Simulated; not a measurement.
A further run on Zn(CN)2 (ZnC2N2).

```yaml
crystal:
  periodic: [false, false, false]
  atoms:
    - {symbol: Zn, position_ang: [0.002369, 0.002917, -0.000018]}
    - {symbol: C, position_ang: [0.004199, 0.011413, 1.890063]}
    - {symbol: N, position_ang: [-0.000596, 0.015447, 3.050969]}
    - {symbol: C, position_ang: [-0.001089, -0.009290, -1.890076]}
    - {symbol: N, position_ang: [-0.004883, -0.020487, -3.050939]}
basis:
  gaussian: {orbitals: def2-TZVP}
hamiltonian: {xc: {name: B97}}
output: {forces: true}
```

```sh
$ dft run in.yaml --threads 4 --pin off --events-out ev --progress --plain --max-ram 3916MiB
```

Shortened log:

```
Functional definition: B97
1192 factors; their error is unknown
mean field evaluation 1: about -53457.3402 eV, gradient 8.6e1 eV
mean field evaluation 2: about -53381.3719 eV, gradient 2.1e2 eV
mean field evaluation 4: about -53468.5921 eV, gradient 3.2e1 eV
mean field evaluation 8: about -53470.4928 eV, gradient 1.5e-2 eV
mean field evaluation 16: about -53470.5676 eV, gradient 5.1e-5 eV
mean field -53470.56762278 eV, -1965.0071164847 hartree, gradient 5.1e-5 eV, S^2 0.000000; 0 other end points of the search recorded, 0 dependent functions left out
reference -53470.56764699 eV, -1965.0071173744 hartree; 28, 28 occupied and 144, 144 virtual orbitals, 1192 factors
Total energy: -53470.56764699 eV, -1965.0071173744 hartree
Atom 0 at     0.002369     0.002917    -0.000018 Å, force     0.002674    -0.001006     0.000002 eV/Å
Atom 1 at     0.004199     0.011413     1.890063 Å, force    -0.008068     0.002038     0.458629 eV/Å
Atom 2 at    -0.000596     0.015447     3.050969 Å, force     0.005869    -0.000851    -0.431128 eV/Å
Atom 3 at    -0.001089    -0.009290    -1.890076 Å, force    -0.003042    -0.006721    -0.458652 eV/Å
Atom 4 at    -0.004883    -0.020487    -3.050939 Å, force     0.002566     0.006541     0.431150 eV/Å
Dipole moment:     0.002995     0.003562    -0.000022 e Å
```

Hardware: 4 threads of Arm Neoverse V1 on a shared host. Wall time 4 s.
